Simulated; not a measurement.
C₆H₄CoO₈⁻, that is [Co(mal)2]2- with one electron fewer, relaxed as a singlet with RKS r2SCAN-D4/def2-SVP, starting from the r2SCAN-D4/def2-SVP geometry of the charge -2 doublet. Force threshold 0.03 eV/Å.

Start:

```xyz
19

Co    0.004    0.001    0.000
O     1.142   -1.130    1.042
C     1.585   -2.278    0.666
O     2.348   -2.994    1.321
C     1.087   -2.753   -0.715
C     1.351   -1.719   -1.817
O     2.013   -2.021   -2.812
O     0.822   -0.556   -1.613
H    -0.010   -2.883   -0.638
H     1.556   -3.714   -0.972
O    -0.814    0.558    1.613
C    -1.349    1.719    1.817
O    -2.011    2.017    2.813
C    -1.091    2.754    0.715
C    -1.586    2.276   -0.666
O    -2.351    2.988   -1.322
O    -1.134    1.131   -1.042
H     0.005    2.892    0.639
H    -1.567    3.712    0.972
```

Task: Estimate the energy that the relaxation releases and the steps that it takes.

Result: 0.37 eV, in 9 steps; 26 s on 2 threads of AMD EPYC 7R13 on a shared host and a share (18 GiB) of an NVIDIA H100 80GB HBM3. No frequencies were taken in this run, so the end may be a saddle point.

Task: Does the start keep its bonding and symmetry?

Result: By distances, no bond broke or formed. The bond that changes most is Co1–O8, from 1.89 to 1.77 Å (atoms count from 1). Point group Ci at the start, Ci at the end, both within 0.05 Å.

Task: Predict the relaxed structure.

Result: 
Cartesian coordinates in Å:
```
Co 0.0020 0.0012 -0.0011
O 1.1877 -1.0995 0.9585
C 1.5539 -2.3028 0.6484
O 2.2335 -3.0204 1.3661
C 1.0848 -2.8240 -0.7255
C 1.2639 -1.7395 -1.7611
O 2.0692 -1.7722 -2.6671
O 0.4507 -0.7020 -1.5645
H 0.0122 -3.0702 -0.6324
H 1.6502 -3.7243 -0.9983
O -0.4499 0.7012 1.5627
C -1.2657 1.7366 1.7602
O -2.0724 1.7659 2.6651
C -1.0869 2.8238 0.7274
C -1.5516 2.3048 -0.6488
O -2.2296 3.0234 -1.3671
O -1.1822 1.1031 -0.9610
H -0.0147 3.0727 0.6374
H -1.6552 3.7220 1.0009
```
Bond lengths: 8 × C–O 1.21 to 1.33 Å; 4 × C–C 1.51 to 1.54 Å; 4 × Co–O 1.77 to 1.88 Å; 4 × C–H 1.10 Å.
